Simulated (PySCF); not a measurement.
Species: Ga(H2O)Me3, C3H11GaO.
Cartesian coordinates in Å at the PBE0-D3(BJ)/def2-SVP level; atoms count from 1:
```
atom  x, y, z in Å
Ga1   -0.0744   -0.0190   -0.2402
O2    -0.0676    0.0061    1.9790
H3     0.2853    0.8537    2.2781
H4     0.5481   -0.6589    2.3121
C5     1.9073   -0.0193   -0.4546
H6     2.1597   -0.0825   -1.5270
H7     2.3875   -0.8873    0.0282
H8     2.3865    0.8966   -0.0713
C9    -1.0463    1.6968   -0.4677
H10   -1.2524    1.8702   -1.5372
H11   -0.4689    2.5654   -0.1103
H12   -2.0188    1.6893    0.0501
C13   -1.0454   -1.7286   -0.4925
H14   -2.0331   -1.7113   -0.0052
H15   -0.4864   -2.5969   -0.1079
H16   -1.2155   -1.9081   -1.5674
```

Level of theory: PySCF, delta-SCF UKS SCAN, pcX-2 on the ionised atom, pcseg-1 elsewhere, spin-free X2C. Every row has its own mixed basis.

```
ionised atom  basis functions  E(ground) (Eh)  binding energy (eV)
          C5              169     -2136.12256              289.175
          O2              169     -2136.14802              540.861
```

Q: Fill in the total energy of each core-ionised state.

A: With binding energy = E(ionised) − E(ground) and 27.2114 eV a hartree:

| atom | binding energy (Eh) | E(ionised) (Eh) |
| --- | --- | --- |
| C5 | 10.6270 | -2125.4956 |
| O2 | 19.8763 | -2116.2718 |

Q: How much do the ground-state energies differ, and what would follow from using one of them for all holes?

A: They run from -2136.1480 Eh (core basis on O2) to -2136.1226 Eh (on C5), 0.0254 Eh or 0.69 eV apart, though the state is the same; only basis and grid differ. Pairing the ion of C5 with the ground state of O2 would put its binding energy 0.69 eV too high.

Only 1s holes are shown. Topologically equivalent atoms share the value of their first member; where this conformer doesn't relate them by symmetry, their own values could differ. Isolated species at its PBE0-D3(BJ)/def2-SVP geometry, gas phase.

Time: 18 s of wall time; peak memory 0.56 GiB. Hardware: an Intel Xeon Platinum 8375C at 2.90 GHz with one thread (shared host).
